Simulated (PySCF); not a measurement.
PySCF was given this input:
```python
from pyscf import gto, scf, dft

mol = gto.M(
    atom='''
B    -0.010656    0.711357   -0.062668
Cl    1.485705   -0.084460   -0.014395
Cl   -1.482571   -0.124763    0.032827
''',
    basis='6-31g',
    charge=0,
    spin=1,
    verbose=4,
)

mf = dft.UKS(mol)
mf.xc = 'm06'
mf.kernel()
```

Task: Estimate the total energy that M06/6-31G (PySCF) returns for this input.

Result: -945.103840 Ha

Task: Estimate the number of basis functions that M06/6-31G returns for this input.

Result: 35

Task: What dipole moment does M06/6-31G give?

Result: 0.01 D

Task: Estimate the <S^2> that M06/6-31G returns for this input.

Result: 0.754

These values belong to the state on which the SCF converged, which isn't shown to be the lowest.
